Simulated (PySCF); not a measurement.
PySCF input (M06-2X/def2-TZVPD):

```python
from pyscf import gto, scf, dft

mol = gto.M(
    atom='''
    Al    0.51373138   -0.10586590    0.27596507
    C    -0.06661567    1.32950840   -0.95262906
    H    -0.92803417    1.84076126   -0.51366780
    H    -0.38376505    0.87718242   -1.89651772
    H     0.71765315    2.05903835   -1.15229376
    F    -0.63162976   -1.26419730    0.63230086
    ''',
    basis='def2-tzvpd',
    charge=-1,
    spin=0,
    verbose=4,
)

mf = dft.RKS(mol, xc='m062x').density_fit(auxbasis='def2-universal-jkfit')
mf.grids.level = 4
mf.conv_tol = 1e-9
mf.max_cycle = 100
mf.max_memory = 1500
mf.kernel()
if not mf.converged:
    mf = mf.newton()
    mf.kernel(mf.make_rdm1())
mf.analyze()
```

End of the output:

```
Extra cycle  E= -382.251845323929  delta_E= -3.21e-11  |g|= 2.35e-06  |ddm|= 9.22e-05
converged SCF energy = -382.251845323929
**** SCF Summaries ****
Total Energy =                        -382.251845323928535
Nuclear Repulsion Energy =              88.969439833588623
One-electron Energy =                 -713.405969416318499
Two-electron Energy =                  242.184684258801298
Two-electron Coulomb Energy =          278.001587793938427
DFT Exchange-Correlation Energy =      -35.816903535137122
HOMO-LUMO gap [eV] =                     4.504739197480654
**** MO energy ****
MO #1   energy= -56.6282980472715  occ= 2
MO #2   energy= -25.00480588388    occ= 2
MO #3   energy= -10.3242580900417  occ= 2
MO #4   energy= -4.15863562624737  occ= 2
MO #5   energy= -2.66254475439543  occ= 2
MO #6   energy= -2.66078852872901  occ= 2
MO #7   energy= -2.65922093975309  occ= 2
MO #8   energy= -1.0848956642807   occ= 2
MO #9   energy= -0.593945777990427 occ= 2
MO #10  energy= -0.354386501902784 occ= 2
MO #11  energy= -0.306582441216722 occ= 2
MO #12  energy= -0.30416097603664  occ= 2
MO #13  energy= -0.287040602623726 occ= 2
MO #14  energy= -0.285642672530432 occ= 2
MO #15  energy= -0.190687390151254 occ= 2
MO #16  energy= -0.00190092504288941 occ= 2
MO #17  energy= 0.163645188417474  occ= 0
MO #18  energy= 0.164603645277362  occ= 0
MO #19  energy= 0.173151465741579  occ= 0
MO #20  energy= 0.190820755793998  occ= 0
MO #21  energy= 0.20955356620318   occ= 0
MO #22  energy= 0.218436481629379  occ= 0
MO #23  energy= 0.218638666280074  occ= 0
MO #24  energy= 0.22026133922626   occ= 0
MO #25  energy= 0.220931181031404  occ= 0
MO #26  energy= 0.263955909960931  occ= 0
MO #27  energy= 0.267624690146646  occ= 0
MO #28  energy= 0.28328648104996   occ= 0
MO #29  energy= 0.305203860680293  occ= 0
MO #30  energy= 0.316984068113613  occ= 0
MO #31  energy= 0.330537865396463  occ= 0
MO #32  energy= 0.336457883350282  occ= 0
MO #33  energy= 0.339426787682274  occ= 0
MO #34  energy= 0.349596818447832  occ= 0
MO #35  energy= 0.37544246736502   occ= 0
MO #36  energy= 0.387768647613656  occ= 0
MO #37  energy= 0.414548554179069  occ= 0
MO #38  energy= 0.423540290148965  occ= 0
MO #39  energy= 0.431891818368837  occ= 0
MO #40  energy= 0.434706474162925  occ= 0
MO #41  energy= 0.435449072705945  occ= 0
MO #42  energy= 0.450145937527663  occ= 0
MO #43  energy= 0.458983759637108  occ= 0
MO #44  energy= 0.473054488683707  occ= 0
MO #45  energy= 0.475072406603823  occ= 0
MO #46  energy= 0.493497452585204  occ= 0
MO #47  energy= 0.51006349245378   occ= 0
MO #48  energy= 0.518807574836272  occ= 0
MO #49  energy= 0.543830082122407  occ= 0
MO #50  energy= 0.553801604127225  occ= 0
MO #51  energy= 0.564451467711807  occ= 0
MO #52  energy= 0.568905502659985  occ= 0
MO #53  energy= 0.611037824177553  occ= 0
MO #54  energy= 0.634476685819278  occ= 0
MO #55  energy= 0.6361106590174    occ= 0
MO #56  energy= 0.698805644765925  occ= 0
MO #57  energy= 0.704275112730642  occ= 0
MO #58  energy= 0.73082743856332   occ= 0
MO #59  energy= 0.76510474230047   occ= 0
MO #60  energy= 0.785604006099531  occ= 0
MO #61  energy= 0.826201130261481  occ= 0
MO #62  energy= 0.833200739541946  occ= 0
MO #63  energy= 0.83423975172048   occ= 0
MO #64  energy= 0.853270014446381  occ= 0
MO #65  energy= 0.873021127239818  occ= 0
MO #66  energy= 0.894672833841303  occ= 0
MO #67  energy= 0.904541079306802  occ= 0
MO #68  energy= 0.925460399288222  occ= 0
MO #69  energy= 0.972074874897166  occ= 0
MO #70  energy= 0.998637315061863  occ= 0
MO #71  energy= 1.02415533624503   occ= 0
MO #72  energy= 1.03009608945142   occ= 0
MO #73  energy= 1.05669579137335   occ= 0
MO #74  energy= 1.06494466125006   occ= 0
MO #75  energy= 1.09806328392328   occ= 0
MO #76  energy= 1.09958564808586   occ= 0
MO #77  energy= 1.14801767324728   occ= 0
MO #78  energy= 1.16017202958806   occ= 0
MO #79  energy= 1.23198212685945   occ= 0
MO #80  energy= 1.25634934477822   occ= 0
MO #81  energy= 1.28540273932405   occ= 0
MO #82  energy= 1.32289183830303   occ= 0
MO #83  energy= 1.35040178566316   occ= 0
MO #84  energy= 1.3617931501574    occ= 0
MO #85  energy= 1.39981906100932   occ= 0
MO #86  energy= 1.43785118719254   occ= 0
MO #87  energy= 1.46527589076979   occ= 0
MO #88  energy= 1.49752263003637   occ= 0
MO #89  energy= 1.69391275491231   occ= 0
MO #90  energy= 1.82694157127071   occ= 0
MO #91  energy= 1.95517886700739   occ= 0
MO #92  energy= 1.95667790386717   occ= 0
MO #93  energy= 1.97746607359841   occ= 0
MO #94  energy= 2.16163359759585   occ= 0
MO #95  energy= 2.18329085941628   occ= 0
MO #96  energy= 2.23930346417763   occ= 0
MO #97  energy= 2.3236028981096    occ= 0
MO #98  energy= 2.37162637842797   occ= 0
MO #99  energy= 2.39432168300299   occ= 0
MO #100 energy= 2.44211119916745   occ= 0
MO #101 energy= 2.52834820416237   occ= 0
MO #102 energy= 2.5411400149253    occ= 0
MO #103 energy= 2.55551085709326   occ= 0
MO #104 energy= 2.56393870672659   occ= 0
MO #105 energy= 2.64331007970104   occ= 0
MO #106 energy= 2.64472944220888   occ= 0
MO #107 energy= 2.66074759650075   occ= 0
[...]
```

This state (charge -1, singlet) is run at the relaxed geometry of the species with charge 0 and multiplicity 2.
